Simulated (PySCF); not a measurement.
# Ionisation energy of Es⁵⁸⁺ by level of theory

Es⁵⁸⁺ [Kr] 4d5 (6S) → Es⁵⁹⁺ [Kr] 4d4 (5D), as a difference of total energies. All numbers are calculated (PySCF 2.14, the spin-free X2C one-electron Hamiltonian (Gaussian nucleus), in an uncontracted even-tempered set (18 s from 8.6 bohr⁻², ratio 2.5; 14 p from 11 bohr⁻², ratio 2.5; 8 d from 11 bohr⁻², ratio 2.5; 4 f from 49 bohr⁻², ratio 2.7; 3 g from 74 bohr⁻², ratio 2.7)). The calculations carry no spin-orbit coupling.

```csv
method,ionisation energy (eV)
UHF,3744.6
PBEsol,3743.6
BLYP,3743.4
```

Spin-orbit coupling is strong in these open shells (close to jj coupling). The scalar numbers leave it out and a first-order estimate fails, so it can dominate the gap to the real levels.

Breit and QED terms and the two-electron picture change are absent.

For comparison: 3694 ± 6 eV (theoretical estimate listed by NIST; NIST Atomic Spectra Database, ionization energies).
